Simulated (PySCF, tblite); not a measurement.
Isomers of C2H7F3OSi2. All values are computed: GFN2-xTB (tblite) harmonic vibrations without scaling, gas phase. This tight-binding method is rough: wavenumbers can miss measured ones by several per cent, in bad cases by 10 to 20. Modes of hydrogen on silicon can be 10 to 20 % off. One conformer each.

Electronic energies: PBE0/pcSseg-1 single points on the GFN2-xTB geometries (PySCF, gas phase).

| SMILES | electronic energy, lowest = 0 (kcal/mol) |
| --- | --- |
| CO[SiH2][SiH2]C(F)(F)F | 130.3 |
| F[Si](F)(F)OCC[SiH3] | 0.0 |
| FC(F)(F)[SiH2]OC[SiH3] | 134.3 |
| CO[Si@@H]([SiH3])C(F)(F)F | 127.2 |
| O[Si@H](C[SiH3])C(F)(F)F | 103.8 |
| FCC(F)(F)[SiH2]O[SiH3] | 109.8 |
| FC(F)(F)CO[SiH2][SiH3] | 124.9 |
| O[SiH2]C[SiH2]C(F)(F)F | 104.7 |

Task: How do GFN2-xTB zero-point energies change the relative energies?

Result: 
```json
{"SMILES": "F[Si](F)(F)OCC[SiH3]", "ZPE (kcal/mol)": "57.8", "of it from modes above 1550 cm⁻¹": "26.7", "electronic (kcal/mol)": "0.0", "with ZPE, lowest = 0 (kcal/mol)": "0.0", "lowest mode (cm⁻¹)": "14", "rings": "0"}
{"SMILES": "O[Si@H](C[SiH3])C(F)(F)F", "ZPE (kcal/mol)": "53.7", "of it from modes above 1550 cm⁻¹": "26.7", "electronic (kcal/mol)": "103.8", "with ZPE, lowest = 0 (kcal/mol)": "99.7", "lowest mode (cm⁻¹)": "23", "rings": "0"}
{"SMILES": "O[SiH2]C[SiH2]C(F)(F)F", "ZPE (kcal/mol)": "54.1", "of it from modes above 1550 cm⁻¹": "26.8", "electronic (kcal/mol)": "104.7", "with ZPE, lowest = 0 (kcal/mol)": "101.0", "lowest mode (cm⁻¹)": "18", "rings": "0"}
{"SMILES": "FCC(F)(F)[SiH2]O[SiH3]", "ZPE (kcal/mol)": "53.4", "of it from modes above 1550 cm⁻¹": "25.0", "electronic (kcal/mol)": "109.8", "with ZPE, lowest = 0 (kcal/mol)": "105.4", "lowest mode (cm⁻¹)": "20i", "rings": "0"}
{"SMILES": "FC(F)(F)CO[SiH2][SiH3]", "ZPE (kcal/mol)": "53.4", "of it from modes above 1550 cm⁻¹": "24.2", "electronic (kcal/mol)": "124.9", "with ZPE, lowest = 0 (kcal/mol)": "120.5", "lowest mode (cm⁻¹)": "15", "rings": "0"}
{"SMILES": "CO[Si@@H]([SiH3])C(F)(F)F", "ZPE (kcal/mol)": "54.1", "of it from modes above 1550 cm⁻¹": "25.6", "electronic (kcal/mol)": "127.2", "with ZPE, lowest = 0 (kcal/mol)": "123.5", "lowest mode (cm⁻¹)": "15", "rings": "0"}
{"SMILES": "CO[SiH2][SiH2]C(F)(F)F", "ZPE (kcal/mol)": "54.4", "of it from modes above 1550 cm⁻¹": "25.3", "electronic (kcal/mol)": "130.3", "with ZPE, lowest = 0 (kcal/mol)": "126.9", "lowest mode (cm⁻¹)": "29", "rings": "0"}
{"SMILES": "FC(F)(F)[SiH2]OC[SiH3]", "ZPE (kcal/mol)": "53.2", "of it from modes above 1550 cm⁻¹": "24.8", "electronic (kcal/mol)": "134.3", "with ZPE, lowest = 0 (kcal/mol)": "129.7", "lowest mode (cm⁻¹)": "18", "rings": "0"}
```

The zero-point energies span 4.6 kcal/mol, from `FC(F)(F)[SiH2]OC[SiH3]` to `F[Si](F)(F)OCC[SiH3]`. Slightly imaginary modes are left out of the zero-point energy: `FCC(F)(F)[SiH2]O[SiH3]` 20.0i, 14.9i cm⁻¹. The order is unchanged.

Task: And how do the electronic energies of GFN2-xTB itself compare?

Result: `F[Si](F)(F)OCC[SiH3]` 0.0; `O[Si@H](C[SiH3])C(F)(F)F` 114.3; `O[SiH2]C[SiH2]C(F)(F)F` 111.4; `FCC(F)(F)[SiH2]O[SiH3]` 72.4; `FC(F)(F)CO[SiH2][SiH3]` 113.0; `CO[Si@@H]([SiH3])C(F)(F)F` 119.1; `CO[SiH2][SiH2]C(F)(F)F` 115.6; `FC(F)(F)[SiH2]OC[SiH3]` 112.1 kcal/mol, lowest = 0. Against the energies above, taken from the same isomer `F[Si](F)(F)OCC[SiH3]`, the largest difference is 37.4 kcal/mol.

Wall time of the runs with 15 atoms in the input: PBE0/pcSseg-1 NMR shielding in PySCF (8 runs), 18 to 58 s each. They ran on one thread of various AMD EPYC, Arm Neoverse and Intel Xeon processors. The times give a sense of scale. The hosts were shared with other jobs, which can slow a run.
